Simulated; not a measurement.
One start relaxed at several levels (unnamed code in def2-TZVP; the program runs unrestricted): CoCl2, multiplicity 2.

```xyz
3

Co    -0.0074    -0.0184     0.0155
Cl     1.3868     0.3500    -1.3025
Cl    -1.3795    -0.3316     1.2869
```
Charge 0, spin multiplicity 2.

Bonds are judged by distance (1.2 times the sum of covalent radii, 1.32 for bridging hydrogen, 1.5 where pieces are held stiffly; atoms across a flat four-ring of two O, N, S or halogen bridges, and doubly bridged s-block atoms, are not joined).

The multiplicity alone is fixed; the levels may sit in different spatial states.

| level | first stationary point | lowering from it (kcal/mol) | final structure | point group | Cl–Co bonds (Å) | lowest mode (cm⁻¹) | rough cost (core-s, shared machine) |
|---|---|---|---|---|---|---|---|
| PBE | minimum | 0.0 | same bonds, linear | D∞h | 2.067 | 52 | 1000 |
| r2SCAN | not tested (no Hessian) | 0.0 | same bonds, linear | D∞h | 2.074 | - | 2000 |
| B3LYP (VWN5) | minimum | 0.0 | same bonds, linear | D∞h | 2.094 | 62 | 1000 |
| PBE0 | minimum | 0.0 | same bonds, linear | D∞h | 2.080 to 2.081 | 62 | 1000 |

PBE: At this level the state lies 17.1 kcal/mol above the end found at multiplicity 4.
PBE, B3LYP (VWN5), PBE0: This linear structure has bending modes that are not degenerate, as happens for one component of a Π or Δ state; one real determinant describes such a state only in part.
PBE: <S²> is 1.65 against 0.75 for a pure state, so the energy is that of a mixture of spin states.
r2SCAN: At this level the state lies 19.1 kcal/mol above the end found at multiplicity 4.
r2SCAN, B3LYP (VWN5), PBE0: <S²> is 1.76 against 0.75 for a pure state, so the energy is that of a mixture of spin states.
B3LYP (VWN5): At this level the state lies 22.7 kcal/mol above the end found at multiplicity 4.
PBE0: At this level the state lies 24.8 kcal/mol above the end found at multiplicity 4.
